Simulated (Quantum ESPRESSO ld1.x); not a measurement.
Species: Pu80+. Configuration: [Ne] 3s2 3p2.

All-electron calculation, Dirac Kohn-Sham, relativistic LDA (MacDonald-Vosko exchange, VWN5 correlation), spin-unpolarised, spherical densities, point nucleus; open shells fill j = l - 1/2 first. Program: ld1.x of Quantum ESPRESSO 7.5.

Energy parts (hartree):
total: -20897.03
kinetic: 27545.37
electron-nucleus: -49851.49
Hartree: 1552.31
exchange-correlation: -143.22

Orbitals (lengths in bohr, moments of r in powers of bohr; r(90%) holds 90 % of the orbital's charge):
orbital  occ.  eigenvalue (hartree)  r(90%)      <r^2>
1s1/2       2            -4737.1645  0.0246  0.0002479
2s1/2       2            -1112.3917  0.0859   0.003563
2p1/2       2            -1086.7200  0.0743   0.002439
2p3/2       4             -928.8928  0.0875   0.003540
3s1/2       2             -449.6268   0.196    0.02047
3p1/2       2             -440.4458   0.187    0.01802
3p3/2       0             -397.1422   0.207    0.02248
3d3/2       0             -386.5237   0.180    0.01611
3d5/2       0             -377.0673   0.186    0.01726
4s1/2       0             -239.0623   0.355    0.07091

The highest occupied level is 3p1/2 at -11985.1 eV. For comparison, the ionisation energy in NIST's Atomic Spectra Database is 12060 eV (theoretical). In exact Kohn-Sham theory the highest level is minus the ionisation energy; the functional's error, spin-orbit coupling or QED terms that a run lacks, the filling of open shells and the uncertainty of a tabulated value can all part the two.

Beside tabulated values, note that spin-unpolarised runs miss the spin-polarisation part of the exchange energy of open shells.

The run behind this needed 0.73 s of wall time on one thread (processor not recorded).
